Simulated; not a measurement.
Q: Species: the protactinium ion Pa+. Configuration: [Rn] 5f2 7s2 (the NIST ground configuration). All-electron calculation, Dirac Kohn-Sham, PBE, spin-unpolarised, spherical densities, finite nucleus; open shells fill j = l - 1/2 first; Fermi nuclear charge, rms radius 5.6995 fm. Program: a radial shooting solver on a logarithmic mesh with Libxc functionals. Some entries of the table are withheld. Estimate them.

| orbital | occ. | eigenvalue (hartree) | <r> (bohr) |
|---|---|---|---|
| 1s1/2 | 2 | -4139.290 | 0.01388 |
| 2s1/2 | 2 | -770.1131 | 0.05750 |
| 2p1/2 | 2 | -743.0531 | 0.04661 |
| 2p3/2 | 4 | -609.8383 | 0.05669 |
| 3s1/2 | 2 | -193.8340 | 0.1496 |
| 3p1/2 | 2 | -181.3737 | (1) |
| 3p3/2 | 4 | -150.7724 | (2) |
| 3d3/2 | 4 | -130.6924 | 0.1370 |
| 3d5/2 | 6 | -124.4457 | 0.1424 |
| 4s1/2 | 2 | -49.19403 | (3) |
| 4p1/2 | 2 | -43.56796 | 0.3242 |
| 4p3/2 | 4 | -35.63627 | 0.3605 |
| 4d3/2 | 4 | -26.58026 | (4) |
| 4d5/2 | 6 | -25.11662 | (5) |
| 4f5/2 | 6 | -13.22776 | (6) |
| 4f7/2 | 8 | -12.85049 | (7) |
| 5s1/2 | 2 | -11.01758 | 0.6832 |
| 5p1/2 | 2 | -8.85121 | 0.7118 |
| 5p3/2 | 4 | -7.00730 | 0.7911 |
| 5d3/2 | 4 | -3.82544 | 0.8918 |
| 5d5/2 | 6 | -3.55361 | 0.9203 |
| 6s1/2 | 2 | -1.92972 | 1.512 |
| 6p1/2 | 2 | -1.30897 | 1.691 |
| 6p3/2 | 4 | -1.00637 | 1.920 |
| 7s1/2 | 2 | -0.35686 | 3.770 |
| 5f5/2 | 2 | (8) | 1.540 |
| 5f7/2 | 0 | (9) | 1.588 |

A: 
(1) 3p1/2 <r> (bohr): 0.1406
(2) 3p3/2 <r> (bohr): 0.1588
(3) 4s1/2 <r> (bohr): 0.3258
(4) 4d3/2 <r> (bohr): 0.3579
(5) 4d5/2 <r> (bohr): 0.3688
(6) 4f5/2 <r> (bohr): 0.3597
(7) 4f7/2 <r> (bohr): 0.3651
(8) 5f5/2 eigenvalue (hartree): -0.35548
(9) 5f7/2 eigenvalue (hartree): -0.32918

Cost: the calculation behind this took 0.19 s on one thread (processor not recorded).
